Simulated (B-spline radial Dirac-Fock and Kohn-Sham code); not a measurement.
**Dipole and non-dipole photoemission parameters of Mc 4f5/2**

System: the Mc atom in the configuration [Rn] 5f14 6d10 7s2 7p3 (predicted ground configuration); threshold 1181.7 eV (orbital energy of the model). Method: Dirac-Hartree-Slater photoionisation with a Latter tail; cross sections with all multipoles, angular parameters from the dipole term and its interference with E2. Computed with a radial finite-basis atomic code.

Input of the calculation (task.json; shells as n, l, electrons):

```json
{"items": [{
  "Z": 115,
  "q": 0,
  "cfg": [[1, 0, 2], [2, 0, 2], [2, 1, 6], [3, 0, 2], [3, 1, 6], [3, 2, 10], [4, 0, 2], [4, 1, 6], [4, 2, 10], [4, 3, 14], [5, 0, 2], [5, 1, 6], [5, 2, 10], [5, 3, 14], [6, 0, 2], [6, 1, 6], [6, 2, 10], [7, 0, 2], [7, 1, 3]],
  "A": 290,
  "rrms": 6.1036,
  "do": "xps",
  "hv": [56.0, 100, 107.0, 110.0, 114.0, 142.0, 150, 184.0, 222.0, 300, 389.0, 572.0, 639.0, 683.0, 883.0, 1360.0, 1486.9, 1750.0, 1990.0, 3670.0, 5340.0, 5414.7, 7200.0, 8047.8, 9251.7, 9270.0, 10600.0, 11200.0, 12000, 12400.0]
}]}
```

Command: `python xray2_run.py task.json out`

| hν (eV) | σ (kb) | β | γ | δ |
| --- | --- | --- | --- | --- |
| 1360 | 1140 | 0.505 | -0.037 | -0.005 |
| 1486.9 | 887 | 0.372 | -0.065 | -0.015 |
| 1750 | 606 | 0.488 | -0.109 | -0.017 |
| 1990 | 443 | 0.628 | -0.127 | -0.003 |
| 3670 | 79.5 | 1.035 | 0.147 | 0.090 |
| 5340 | 24.0 | 1.099 | 0.531 | 0.150 |
| 5414.7 | 23.0 | 1.100 | 0.548 | 0.153 |
| 7200 | 8.66 | 1.086 | 0.907 | 0.207 |
| 8047.8 | 5.83 | 1.069 | 1.054 | 0.232 |
| 9251.7 | ? | ? | ? | ? |
| 9270 | 3.50 | 1.043 | 1.245 | 0.266 |
| 10600 | 2.14 | 1.013 | 1.431 | 0.302 |
| 11200 | 1.74 | 1.000 | 1.508 | 0.317 |
| 12000 | 1.34 | 0.982 | 1.605 | 0.338 |
| 12400 | 1.19 | 0.973 | 1.651 | 0.349 |

Problem. Give the values at Ga Kα (9251.7 eV).

Solution. σ = 3.53 kb, β = 1.044, γ = 1.242, δ = 0.265.
